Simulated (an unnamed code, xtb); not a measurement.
**Relative energy of two structures of H7NSn2**

Structure a: a singlet given by its coordinates. Structure b: `[NH2][SnH2][SnH3]`, a singlet. Both are isolated molecules in the gas phase, relaxed with PBE0-D3(BJ)/def2-SVP; the shapes shown needn't be the lowest conformers.

a (Å):

```xyz
10

N    -0.8399    0.5522    1.1219
Sn   -0.3363    1.2565   -2.3856
Sn    1.2846   -0.1950    0.4529
H     1.1150    0.7952   -1.1729
H    -1.1894   -0.1802   -1.7170
H    -1.0652    1.3049    0.4487
H     1.8683    1.3263    1.1819
H    -1.0055    2.2530   -1.0248
H    -1.5591   -0.1634    1.0160
H    -0.8799    0.9261    2.0704
```

Close contacts (Å): N1–Sn3 2.35, Sn2–Sn3 3.58, N1–H6 1.03, N1–H9 1.02, N1–H10 1.02, Sn2–H4 1.95, Sn2–H5 1.80, Sn2–H8 1.81, Sn3–H4 1.91, Sn3–H7 1.79.

b (Å):

```yaml
atoms:
  - { symbol: N, position_ang: [0.3934, -1.0067, 0.5848] }
  - { symbol: Sn, position_ang: [-1.3674, -0.1185, 1.1618] }
  - { symbol: Sn, position_ang: [-2.3348, 1.7777, -0.6446] }
  - { symbol: H, position_ang: [0.3048, -1.4992, -0.3033] }
  - { symbol: H, position_ang: [1.1476, -0.3308, 0.4699] }
  - { symbol: H, position_ang: [-1.0271, 0.5988, 2.6830] }
  - { symbol: H, position_ang: [-2.4786, -1.4125, 1.3491] }
  - { symbol: H, position_ang: [-1.1841, 3.0317, -0.8716] }
  - { symbol: H, position_ang: [-3.8007, 2.4926, -0.1105] }
  - { symbol: H, position_ang: [-2.6229, 1.0559, -2.1757] }
```

Quicker runs give these differences E(b) − E(a): GFN2-xTB +1.758 eV; HF/STO-3G −5.593 eV (at GFN2-xTB geometries); r2SCAN-D4/def2-SVP +0.132 eV (at GFN2-xTB geometries).

Problem. Estimate which is lower in electronic energy at CCSD(T)/def2-SVP + ΔMP2/def2-TZVPP, and by roughly how much.

Solution. Too close to call at this level: CCSD(T)/def2-SVP + ΔMP2/def2-TZVPP gives E(b) − E(a) = +0.072 eV.

Level by level:

```tsv
level	geometry	E(b) − E(a) (eV)	departure from the last row (eV)	job, with rough time for the two
GFN2-xTB	GFN2-xTB	+1.758	+1.686	optimisation
HF/STO-3G	GFN2-xTB	−5.593	−5.665	single point, 1.5 s
r2SCAN-D4/def2-SVP	GFN2-xTB	+0.132	+0.060	single point, 3.4 s
PBE0-D3(BJ)/def2-SVP	PBE0-D3(BJ)/def2-SVP	+0.256	+0.184	optimisation, 56 s
HF/def2-SVP	PBE0-D3(BJ)/def2-SVP	−0.105	−0.177	part of the CCSD(T) run
MP2/def2-SVP	PBE0-D3(BJ)/def2-SVP	−0.097	−0.169	part of the CCSD(T) run
CCSD(T)/def2-SVP	PBE0-D3(BJ)/def2-SVP	+0.054	−0.018	single point
CCSD(T)/def2-SVP + ΔMP2/def2-TZVPP	PBE0-D3(BJ)/def2-SVP	+0.072		single point, 31 s
```

HF/STO-3G, HF/def2-SVP, MP2/def2-SVP put the two in the other order. The largest departure from CCSD(T)/def2-SVP + ΔMP2/def2-TZVPP is that of HF/STO-3G, 5.665 eV. The last row adds to CCSD(T) the change of the MP2 difference between the two basis sets, here +0.018 eV.

With harmonic frequencies from PBE0-D3(BJ)/def2-SVP (ideal gas, rigid rotor, one conformer each, 298.15 K, 1 atm): on the last row, ΔE + ΔZPE = −0.054, ΔH = −0.038, ΔG = −0.062 eV.

The correlated steps freeze 9 core orbitals; the filled d shell of Sn is correlated, in a basis made for valence electrons. Atoms past krypton carry core potentials in the def2 sets, other sets are all-electron and non-relativistic, and no spin–orbit term is included. Mirror images aren't counted in ΔG. Programs: unnamed code, xtb 6.7.1; the last row on 2 threads of Arm Neoverse V2 on a shared host.
